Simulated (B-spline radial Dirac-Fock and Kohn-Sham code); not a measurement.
# Ionisation of each subshell: Ac³⁷⁺

System: actinium as Ac³⁷⁺, [Kr] 4d10 4f6; nuclear rms radius 5.6697 fm (A = 227).

Level of theory: relaxed Dirac-Fock hole states (ΔSCF) with Breit and QED corrections and a finite nucleus; an atomic code on a B-spline grid. Electron correlation is not included. Energies are counted from the vacuum level.

All terms are in eV, carry their sign (relaxation lowers the binding energy) and add up to the binding energy; ⟨r⟩ is the mean radius of the orbital in the initial state.

```csv
subshell,−ε (Koopmans),relaxation,Gaunt,retardation,QED,binding energy,⟨r⟩ (bohr)
1s,108922.7,-78.20,-473.25,45.40,-227.66,108188.9,0.014
2s,21409.1,-38.20,-57.30,4.44,-36.89,21281.1,0.059
2p1/2,20645.2,-43.63,-96.60,9.57,-2.35,20512.2,0.048
2p3/2,17390.5,-38.33,-62.65,14.57,-4.66,17299.4,0.058
3s,6447.2,-14.44,-11.79,0.92,-8.78,6413.1,0.154
3p1/2,6103.4,-15.70,-19.61,1.65,-0.83,6068.9,0.145
3p3/2,5345.5,-13.42,-12.49,3.01,-1.27,5321.3,0.162
3d3/2,4801.9,-16.30,-9.01,0.87,0.59,4778.0,0.140
3d5/2,4646.7,-15.49,-6.47,0.95,0.19,4625.9,0.145
4s,2570.8,-2.83,-3.37,0.31,-2.53,2562.4,0.326
4p1/2,2415.2,-2.98,-5.41,0.49,-0.23,2407.1,0.323
4p3/2,2198.0,-2.36,-3.37,0.88,-0.36,2192.8,0.352
4d3/2,1947.8,-2.63,-2.21,0.25,0.15,1943.3,0.344
4d5/2,1905.2,-2.41,-1.53,0.28,0.05,1901.6,0.352
4f,1598.8,-2.92,-0.33,0.05,0.11,1595.7,0.332
```

For the deepest level, K (1s), the Breit terms make up -0.395 % of the binding energy, QED -0.210 % and orbital relaxation -0.072 %.

Spin-orbit splittings: 2p 3212.8 eV, 3p 747.6 eV, 3d 152.1 eV, 4p 214.3 eV, 4d 41.75 eV.

Going to the tabulated ground configuration of the next ion removes an electron from N6,7 (4f), computed at 1595.7 eV. NIST lists 1610 ± 80 eV as the ionisation energy of this species (theoretical), +14.30 eV from the computed value, within the stated uncertainty.
